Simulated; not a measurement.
Consider the β-hydride elimination: `CO[Si]Cl` → `[SiH]Cl` + `C=O`.

Computed with an electronic-structure code on PBE0-D4/def2-TZVP structures; ΔE is electronic, products minus reactants. CCSD(T)/CBS is the MP2 limit (def2-TZVPP, def2-QZVPP) plus CCSD(T) − MP2 in def2-TZVPP, frozen cores. This one scheme is used for every species. DFT in def2-TZVPP. Each species was taken in one conformer, which may not be the lowest.

CCSD(T)/CBS gives +66.1 kcal/mol.

**Question.** Another level gave +69.4 kcal/mol. Which?
A. revPBE/def2-TZVPP
B. BLYP-D4/def2-TZVPP
C. r2SCANh-D4/def2-TZVPP
D. LDA (SPW92)/def2-TZVPP

**Answer.** C. r2SCANh-D4 69.4, BLYP-D4 62.9, LDA (SPW92) 77.4, revPBE 58.5 kcal/mol.

Largest T1 diagnostic among the species: 0.015.

From PBE to PBE0 (25 % exact exchange), in def2-TZVPP and without D4, ΔE moves by +2.5 kcal/mol. At CCSD(T), def2-SVP lies −8.3 kcal/mol from the extrapolated value and def2-TZVPP −1.9 kcal/mol. In def2-TZVPP, CCSD(T) changes the Hartree–Fock value by +5.3 kcal/mol (the triples alone add +0.5 kcal/mol) and MP2 changes it by +9.0 kcal/mol.

CCSD(T)/CBS has its own doubt, a few kJ/mol and more with outer-core shells, so smaller differences from it don't rank the levels.

Wall-clock times of runs on species here (3 to 7 atoms): CCSD(T)/def2-SVP single point (3 runs), 0.3 to 1.9 s each; r2SCANh-D4/def2-TZVPP single point (3 runs), 0.7 to 5.5 s each; PBE0-D4/def2-TZVP relaxation (3 runs), 4.1 to 24 s each; MP2/def2-QZVPP single point, 15 s. They ran on 2 threads (processor not recorded). The program was a development build.
